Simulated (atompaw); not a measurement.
## PBE PAW (atompaw) dataset for Pa (Z = 91), scalar-relativistic all-electron reference.

protactinium (Pa), PAW, made with atompaw 4.2.0.5 (PBE, scalar-relativistic). Core [Xe] 4f14 5d10, reference 5f2 6s2 6p6 6d1 7s1 7p0 (charge +1). Waves: 6s (bound): rc 2.05 bohr; 7s (bound): rc 3.00 bohr; 6p (bound): rc 3.00 bohr; 7p (bound, empty): rc 2.75 bohr; 6d (bound): rc 3.00 bohr; 6d channel at 0.05 Ry: rc 3.00 bohr; 5f (bound): rc 1.70 bohr; 5f channel at 0.15 Ry: rc 1.70 bohr. Local part: troulliermartins scheme with l = 4 at -0.5 Ry, radius 2.50 bohr. Core correction: smooth core density matched at 2.25 bohr. Augmentation charge: sinc compensation charge, radius 2.40 bohr; PAW radius 3.00 bohr; waves and projectors: custom rrkj gramschmidtortho.

All-electron outer shells of the reference configuration (PBE, scalar-relativistic, ld1.x):

| shell | level (eV) | outermost node (bohr) | outermost maximum (bohr) |
| --- | --- | --- | --- |
| 5p | -202.86 | 0.41 | 0.71 |
| 5d | -99.05 | 0.43 | 0.82 |
| 6s | -51.64 | 0.80 | 1.39 |
| 6p | -28.36 | 0.91 | 1.65 |
| 7s | -9.12 | 1.79 | 3.41 |
| 5f | -8.26 | 0.45 | 1.11 |
| 6d | -7.81 | 1.10 | 2.40 |
| 7p | -5.29 | 2.23 | 4.49 |

(1) Estimate the cutoffs (Ry, on a coarse ladder) from which the occupation-weighted sum of valence levels, in a spherical-Bessel basis at the reference potential, stays within 10 and 1 mRy of its value at 400 Ry.

(2) What does a ghost test show?

(3) Is the overlap operator S = 1 + Σ q|β⟩⟨β| positive definite (Bessel basis up to 400 Ry)?

(4) Which valence shell sets the plane-wave cutoff?

## Answers

(1) 45 Ry and 70 Ry.

(2) No extra level below or beside the all-electron valence levels (s, p, d, f tested). The logarithmic derivative shows an extra or strongly shifted pseudo pole above the reference energy (s near 0.63 Ry).

(3) Yes: its lowest eigenvalue is 0.10 (p channel).

(4) 5f: its level needs 55 Ry to come within 1 mRy, against 15 Ry for 6s.

Cost: the atompaw run behind this took 18 s of wall time on one thread (processor not recorded).
